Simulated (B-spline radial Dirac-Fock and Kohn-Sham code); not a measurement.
Characteristic X-ray lines: Pa¹⁸⁺

System: protactinium as Pa¹⁸⁺ in the configuration [Xe] 4f14 5d5.

Input of the calculation (task.json; shells as n, l, electrons):

```json
{"items": [{
  "Z": 91,
  "q": 18,
  "cfg": [[1, 0, 2], [2, 0, 2], [2, 1, 6], [3, 0, 2], [3, 1, 6], [3, 2, 10], [4, 0, 2], [4, 1, 6], [4, 2, 10], [4, 3, 14], [5, 0, 2], [5, 1, 6], [5, 2, 5]],
  "A": 231,
  "rrms": 5.6995,
  "do": ["binding"]
}]}
```

Run with: `python xray_run.py task.json out`

Calculated with an atomic code on a B-spline grid, using ΔSCF Dirac-Fock with Breit, self-energy and vacuum polarisation, finite nucleus, configuration average. A line energy is the difference of two single-hole energies; the list is a selection of electric-dipole transitions between resolved j subshells. Correlation energy is missing from these numbers.

| line | energy (eV) | wavelength (Å) |
| --- | --- | --- |
| K-N3 | 111598.9 | 0.11110 |
| K-N2 | 111380.5 | 0.11132 |
| K-M3 | 108421.2 | 0.11435 |
| K-M2 | 107590.0 | 0.11524 |
| K-L3 | 95865.2 | 0.12933 |
| K-L2 | 92282.1 | 0.13435 |
| L1-O3 | 20964.3 | 0.59141 |
| L1-N3 | 20117.2 | 0.61631 |
| L1-N2 | 19898.8 | 0.62307 |
| L2-N4 | 19577.6 | 0.63330 |
| L2-N1 | 18935.8 | 0.65476 |
| L1-M3 | 16939.5 | 0.73192 |
